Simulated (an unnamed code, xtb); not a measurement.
## Two structures of CH2AlBrSi

We compare X, a singlet given by its coordinates, with Y, a singlet given by its coordinates. Both are isolated molecules in the gas phase, relaxed with PBE0-D3(BJ)/def2-SVP.

X (Å):

```csv
atom,x (Å),y (Å),z (Å)
C,0.9542,1.2156,-0.8694
Al,0.9176,-0.1314,0.4495
Br,0.7385,0.9569,2.4913
Si,0.8398,2.7176,-0.0272
H,1.0337,1.0277,-1.9472
H,0.9773,-1.7079,0.4692
```

Close contacts (Å): C1–Al2 1.89, C1–Si4 1.73, Al2–Br3 2.32, Al2–Si4 2.89, C1–H5 1.10, Al2–H6 1.58.

Y (Å):

```yaml
atoms:
  - { symbol: C, position_ang: [0.2845, 0.6897, 1.2999] }
  - { symbol: Al, position_ang: [-0.0242, -1.0110, 2.1627] }
  - { symbol: Br, position_ang: [0.3294, -1.1297, 4.3946] }
  - { symbol: Si, position_ang: [-0.0609, 0.4598, -0.3429] }
  - { symbol: H, position_ang: [0.6135, 1.4531, 2.0153] }
  - { symbol: H, position_ang: [-0.5053, -2.3226, 1.4218] }
```

Close contacts (Å): C1–Al2 1.93, C1–Si4 1.69, Al2–Br3 2.26, Al2–Si4 2.91, C1–H5 1.10, Al2–H6 1.58.

Estimate which is lower in electronic energy at CCSD(T)/def2-TZVP, and by roughly how much.

Too close to call at this level: CCSD(T)/def2-TZVP gives E(Y) − E(X) = −1.29 kJ/mol.

The same difference at several levels:

```
               level              geometry  E(Y) − E(X) (kJ/mol)  departure from the last row (kJ/mol)  job, with rough time for the two
PBE0-D3(BJ)/def2-SVP  PBE0-D3(BJ)/def2-SVP                   +7.84                                 +9.13                optimisation, 56 s
        HF/def2-TZVP  PBE0-D3(BJ)/def2-SVP                   −5.59                                 −4.30           part of the CCSD(T) run
       MP2/def2-TZVP  PBE0-D3(BJ)/def2-SVP                   +0.75                                 +2.04           part of the CCSD(T) run
   CCSD(T)/def2-TZVP  PBE0-D3(BJ)/def2-SVP                   −1.29                                                      single point, 99 s
```

The largest departure from CCSD(T)/def2-TZVP is that of PBE0-D3(BJ)/def2-SVP, 9.13 kJ/mol. Levels run at GFN2-xTB geometries aren't shown.

With harmonic frequencies from PBE0-D3(BJ)/def2-SVP (ideal gas, rigid rotor, one conformer each, 400 K, 1 atm): the zero-point term adds −0.43 kJ/mol; ΔH is −1.26 and ΔG −2.65 kJ/mol.

The correlated steps freeze 20 core orbitals; the filled d shell of Br is correlated, in a basis made for valence electrons. Codes used: unnamed code; the last row on 2 threads of Arm Neoverse V1 on a shared host.
